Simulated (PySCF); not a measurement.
Here is a job for PySCF.
```python
from pyscf import gto, scf, dft

mol = gto.Mole()
mol.atom = '''
    C     1.94334219    1.38860268   -0.28773995
    C     1.42322403    0.00651753   -0.50497977
    C     2.38649126   -0.99508788   -1.05124756
    Se   -0.00060149   -0.65330231    0.51682119
    C    -1.38335435    0.78929006    0.18216666
    C    -1.61351398    0.92845503   -1.30871405
    C    -2.64246427    0.41004159    0.93881950
    H     2.32774314    1.79285652   -1.22564167
    H     1.17290821    2.05871070    0.08624706
    H     2.77241036    1.39072253    0.42794709
    H     1.91778393   -1.97371926   -1.13989268
    H     3.27770460   -1.09350350   -0.42338676
    H     2.72637396   -0.67825055   -2.03953179
    H    -0.96191735    1.71015034    0.59548622
    H    -0.67342400    1.11714705   -1.82478228
    H    -2.05044550    0.01609759   -1.71063780
    H    -2.29316886    1.75614836   -1.50741463
    H    -3.39696858    1.18656050    0.82046144
    H    -3.04757004   -0.52664462    0.55861293
    H    -2.43332870    0.28908892    2.00078327
'''
mol.basis = 'pc-1'
mol.spin = 1
mol.verbose = 3
mol.build()

mf = dft.UKS(mol)
mf.xc = 'camb3lyp'
mf = mf.density_fit(auxbasis='def2-universal-jkfit')
mf.kernel()
```

### Question
What does this run give for the HOMO energy, total energy, number of basis functions, dipole moment, Mulliken (on the basis functions themselves) charges in atom order, nuclear repulsion energy?

### Answer

| Property | Value |
|---|---|
| HOMO energy | -6.07 eV |
| total energy | -2637.820653 Ha |
| number of basis functions | 176 |
| dipole moment | 1.28 D |
| Mulliken (on the basis functions themselves) charges in atom order | C1 -0.12, C2 -0.34, C3 -0.13, Se4 -0.07, C5 -0.35, C6 -0.13, C7 -0.14, H8 0.10, H9 0.09, H10 0.10, H11 0.10, H12 0.10, H13 0.10, H14 0.12, H15 0.11, H16 0.09, H17 0.09, H18 0.10, H19 0.10, H20 0.10 |
| nuclear repulsion energy | 552.6843 Eh |

These values belong to the state on which the SCF converged, which isn't shown to be the lowest.

### Question
Roughly what does it cost on one core?

### Answer
roughly 80 core-seconds.
